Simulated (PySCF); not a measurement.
Isomers C₇H₁₀N₂:

A. `C/N=C\C(C#N)=C(C)C`
B. `C=Cn1nccc1CC`
C. `C(C=C)n1nccc1C`

Spectrum 1. ¹H NMR (400 MHz, computed): δ 7.40 (m, 1H), 6.17 (m, 1H), 6.15 (m, 1H), 5.59 (m, 1H), 5.49 (m, 1H), 4.82 (d, 2H), 2.42 (s, 3H). ¹³C{¹H} NMR (computed): δ 144.8 (CH), 142.0 (C), 141.6 (CH), 123.8 (CH2), 111.9 (CH), 58.0 (CH2), 13.4 (CH3).

Spectrum 2. ¹H NMR (400 MHz, computed): δ 7.91 (s, 1H), 4.00 (s, 3H), 2.42 (s, 3H), 2.12 (s, 3H). ¹³C{¹H} NMR (computed): δ 173.6 (C), 155.1 (CH), 121.9 (C), 109.7 (C), 45.1 (CH3), 29.1 (CH3), 22.0 (CH3).

Spectrum 3. ¹H NMR (400 MHz, computed): δ 7.59 (m, 1H), 7.07 (m, 1H), 6.54 (m, 1H), 6.14 (m, 1H), 5.13 (m, 1H), 2.77 (q, 2H), 1.18 (t, 3H). ¹³C{¹H} NMR (computed): δ 148.5 (C), 144.3 (CH), 133.6 (CH), 111.3 (CH), 107.3 (CH2), 22.8 (CH2), 18.8 (CH3).

- structure optimised with GFN2-xTB
- GIAO PBE0/pcSseg-1 shieldings
- program: PySCF 2.14.0 with density-fitted response routines
- in vacuum, averaged over atoms made equivalent by symmetry, fast rotation or ring inversion, relativity neglected, one conformer

References, each an isolated molecule treated in the same way: ¹H and ¹³C vs TMS. Where no couplings were computed, multiplicities follow the n + 1 count of equivalent neighbours, and m marks all less simple cases (inequivalent or close neighbours, rings, F or P nearby). Shifts are as computed. Against solution values, carbons near 30 ppm lie about +3 ppm off and those near 130 ppm about +5 ppm. Of 1211 compounds with measured shifts, 218 miss one by over three times the rms of a fit or turn the order of signals round; such compounds aren't used in these exercises.

Task: Which spectrum belongs to which compound?

Result: 1–C, 2–A, 3–B.

- Spectrum 1 (C): 7 ¹³C signals; δC 144.8 is an alkene CH; δC 141.6 is an aromatic CH next to a ring nitrogen.
- Spectrum 2 (A): 7 ¹³C signals; δC 121.9 is a nitrile carbon; δC 109.7 is a fully substituted alkene carbon.
- Spectrum 3 (B): 7 ¹³C signals; δC 144.3 is an aromatic CH next to a ring nitrogen; δC 133.6 is an alkene CH.

Run times: 3 timed runs behind this (PBE0/pcSseg-1 NMR shielding; inputs of 19 atoms) took 34 to 94 s of wall time each, on one thread of Arm Neoverse V1 (where recorded). Some hosts were shared, so the times are rough.
